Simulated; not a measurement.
Program: an electronic-structure code.

Input:

```yaml
crystal:
  periodic: [false, false, false]
  atoms:
    - { symbol: Si, position_ang: [0.032735, -0.023819, -0.126979] }
    - { symbol: O, position_ang: [-0.289083, -0.209614, 1.508513] }
    - { symbol: Si, position_ang: [-1.428879, -0.422614, 2.812862] }
    - { symbol: H, position_ang: [-2.59052, -1.267835, 2.340848] }
    - { symbol: H, position_ang: [-0.672454, -1.113777, 3.91859] }
    - { symbol: H, position_ang: [-1.908884, 0.939048, 3.255699] }
    - { symbol: H, position_ang: [1.506401, 0.105755, -0.35745] }
    - { symbol: Cl, position_ang: [-0.966622, 1.75622, -0.911847] }
    - { symbol: Cl, position_ang: [-0.715294, -1.744064, -1.252037] }
basis:
  gaussian: { orbitals: "6-31G" }
hamiltonian:
  xc: pbe
md:
  timestep: -0.5
  n_steps: 25
  ensemble: nve
  temperature: 1000.0
  initial_velocities: maxwell_boltzmann
  seed: 843914
  masses: [{ species: H, mass: 2.014 }]
```

Command:

```bash
$ dft run input.yaml --threads 1 --pin off --max-ram 2048MiB --backend cpu --events-out ev --progress --plain --runs-dir out
```

What happens when this is run?

The program refused the input.

```
Error: invalid value for `md.timestep`: must be finite and > 0; got -0.5 fs
```

Cost: the PBE/6-31G dynamics run behind this (9 atoms in its input) lasted 0.03 s of wall time on one thread of Arm Neoverse V1. The host was shared, so the time is rough. The program was a development build.
